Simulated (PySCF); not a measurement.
Al2Br4F2, singlet, geometry from GFN2-xTB (such geometries of metal compounds can be far from the true shape).

Input for PySCF:
```python
from pyscf import gto, scf, dft

mol = gto.M(
    atom='''
Al    1.44833137   -0.00456803    0.00615015
Al   -1.44833137    0.00456803   -0.00615015
F     0.00360269    1.15540306    0.00976137
Br    2.33693806   -0.02457620    2.04644962
Br    2.35434180    0.00977992   -2.02652870
F    -0.00360269   -1.15540306   -0.00976137
Br   -2.35434180   -0.00977992    2.02652870
Br   -2.33693806    0.02457620   -2.04644962
''',
    basis='sto-3g',
    verbose=4,
)

mf = dft.RKS(mol)
mf.xc = 'camb3lyp'
mf.kernel()
```

What does this run give for the HOMO energy, Mulliken (on the basis functions themselves) charges in atom order, dipole moment, HOMO-LUMO gap?


| Property | Value |
|---|---|
| HOMO energy | -6.89 eV |
| Mulliken (on the basis functions themselves) charges in atom order | Al1 0.80, Al2 0.80, F3 -0.23, Br4 -0.28, Br5 -0.28, F6 -0.23, Br7 -0.28, Br8 -0.28 |
| dipole moment | 0.00 D |
| HOMO-LUMO gap | 10.67 eV |

Roughly what does it cost on one core?

around 40 core-seconds (rough).
